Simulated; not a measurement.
Valence configurations of neutral roentgenium (all share [Rn]). Calculated with a radial shooting solver on a logarithmic mesh with Libxc functionals: scalar-relativistic Kohn-Sham, PBE, spin-unpolarised, spherical densities, finite nucleus; Fermi nuclear charge, rms radius 6.05 fm (estimated from 0.836 A^(1/3) + 0.57 fm). Energies are relative to 5f14 6d10 7s1; eigenvalues in eV.

valence                E (eV)    e(5f)    e(6d)   e(7p)    e(7s)
5f14 6d10 7s1           0.000  -63.126   -6.366       -   -8.320
5f14 6d9 7s2           -1.729  -64.796   -7.358       -   -8.872
5f14 6d9.5 7s1 7p0.5    3.038  -65.307   -8.124  -1.507   -9.648
5f14 6d9.5 7p1.5       11.567  -67.634  -10.231  -2.441        -
5f13 6d10 7s2          58.470  -71.013   -8.205       -   -9.002
5f14 6d9 7s1 7p1        6.616  -67.386   -9.736  -2.055  -10.812
5f13.5 6d9.5 7s2       27.699  -67.899   -7.781       -   -8.939
5f14 6d10 7s0.5 7p0.5   3.852  -64.480   -7.638  -1.452   -9.383
5f14 6d10 7p1           7.919  -65.673   -8.734  -1.940        -
5f14 6d7.5 7p3.5       31.077  -75.497  -15.935  -4.227        -

A standard periodic table (an extrapolation for this element) lists [Rn] 5f14 6d10 7s1 as the ground configuration; this level of theory puts 5f14 6d9 7s2 lower, by 1.729 eV. The energies are those of spherical spin-averaged densities, not of single terms.

Cost: 10 timed runs behind this took 0.27 to 0.39 s of wall time each (median 0.31 s), on one thread (processor not recorded).
